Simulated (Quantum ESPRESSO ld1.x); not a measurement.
Values are calculated unless marked as measured or tabulated.
Species: the francium ion Fr67+. Configuration: [Ar] 3d2. Code: ld1.x of Quantum ESPRESSO 7.5. Model: non-relativistic Kohn-Sham, LDA (Slater exchange, VWN5 correlation), spin-unpolarised, spherical densities, point nucleus; relativity is left out, which matters for an element this heavy.

Unscreened Slater integrals over Kohn-Sham orbitals (eV).

integral,value
"F0(3d,3d)",177.02
"F2(3d,3d)",92.329
"F4(3d,3d)",59.929
"F0(3d,3p)",160.54
"F2(3d,3p)",76.379
"G1(3d,3p)",77.009
"G3(3d,3p)",52.772
"F0(3d,3s)",154.51
"G2(3d,3s)",53.864
"F0(3d,2p)",221.82
"F2(3d,2p)",71.990
"G1(3d,2p)",69.626
"G3(3d,2p)",40.387
"F0(3d,2s)",217.39
"G2(3d,2s)",67.755
"F0(3p,3p)",151.05
"F2(3p,3p)",76.029
"F0(3p,3s)",146.08
"G1(3p,3s)",92.446
"F0(3p,2p)",198.89
"F2(3p,2p)",52.012
"G0(3p,2p)",20.202
"G2(3p,2p)",22.625
"F0(3p,2s)",191.58
"G1(3p,2s)",16.672
"F0(3s,3s)",142.10
"F0(3s,2p)",186.19
"G1(3s,2p)",19.422
"F0(3s,2s)",181.19
"G0(3s,2s)",15.387
"F0(2p,2p)",405.41
"F2(2p,2p)",194.78
"F0(2p,2s)",364.54
"G1(2p,2s)",201.69
"F0(2s,2s)",339.48

Derived for the open shells (J is the average intra-shell exchange parameter used in DFT+U). 3d: Racah B = F2/49 - 5 F4/441 = 1.205 eV, C = 35 F4/441 = 4.756 eV, C/B = 3.95, F4/F2 = 0.649, J = (F2 + F4)/14 = 10.88 eV.

Run time: the calculation behind this took 1.2 s of wall time on one thread (processor not recorded).
